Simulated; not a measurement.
Species: Ac2+. Configuration: [Rn] 7s1. All-electron calculation, Dirac Kohn-Sham, LDA (Slater exchange, Perdew-Wang correlation), spin-unpolarised, spherical densities, point nucleus. Program: a radial shooting solver on a logarithmic mesh with Libxc functionals.

Normalised radial functions P(r) = r R(r) (large component), r in bohr:

r,5d3/2,6p1/2,6p3/2
0.002735,0.0005,0.0231,0.0064
0.003736,0.0011,0.0322,0.0110
0.005145,0.0023,0.0455,0.0188
0.007029,0.0048,0.0635,0.0311
0.009602,0.0101,0.0874,0.0497
0.01322,0.0213,0.1170,0.0766
0.01807,0.0434,0.1457,0.1087
0.02468,0.0850,0.1622,0.1390
0.03399,0.1587,0.1444,0.1496
0.04643,0.2661,0.0696,0.1125
0.06343,0.3886,-0.0632,0.0098
0.08735,0.4558,-0.1984,-0.1348
0.1193,0.3419,-0.2039,-0.2076
0.1643,-0.0357,0.0056,-0.0851
0.2245,-0.4976,0.2719,0.1788
0.3067,-0.6332,0.2572,0.2871
0.4224,-0.1314,-0.1494,0.0034
0.5771,0.6923,-0.4726,-0.3857
0.7884,1.1778,-0.2219,-0.3481
1.086,1.0062,0.4546,0.2118
1.483,0.5239,0.8727,0.7380
2.026,0.1658,0.7585,0.8028
2.791,0.0276,0.3761,0.4883
3.812,0.0022,0.1085,0.1762
5.25,0.0001,0.0150,0.0322
7.172,0.0000,0.0009,0.0026
9.798,0.0000,0.0000,0.0001

5d3/2: eigenvalue -97.633 eV, 2 radial nodes at r = 0.160, 0.445 bohr, <r> = 0.945 bohr, 90 % of the charge inside 1.38 bohr. 6p1/2: eigenvalue -39.156 eV, 4 radial nodes at r = 0.0553, 0.163, 0.382, 0.882 bohr, <r> = 1.79 bohr, 90 % of the charge inside 2.57 bohr. 6p3/2: eigenvalue -32.154 eV, 4 radial nodes at r = 0.0649, 0.183, 0.423, 0.979 bohr, <r> = 2.01 bohr, 90 % of the charge inside 2.89 bohr.

Timing: the run behind this took 0.21 s on one thread (processor not recorded).
